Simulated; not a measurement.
HF2 (SMILES F.[F-]), charge -1, singlet, geometry from GFN2-xTB (a gas-phase anion, which may not be bound at this level).

The program was given this input:
Input:
```yaml
crystal:
  periodic: [false, false, false]
  atoms:
    - {symbol: F, position_ang: [-0.00000000, -0.00000000, -1.14069843]}
    - {symbol: H, position_ang: [0.00000000, 0.00000000, 0.00000000]}
    - {symbol: F, position_ang: [0.00000000, 0.00000000, 1.14069843]}
basis:
  gaussian:
    orbitals: STO-3G
hamiltonian:
  xc: {name: wB97M-V}
total_charge: -1
```

**Question.** Predict the total energy from the program with WB97M-V/STO-3G.

**Answer.** -394.188245 Ry

**Question.** Predict the number of basis functions from WB97M-V/STO-3G.

**Answer.** 11

A gas-phase anion may not be bound at this level; its values then depend on the basis.
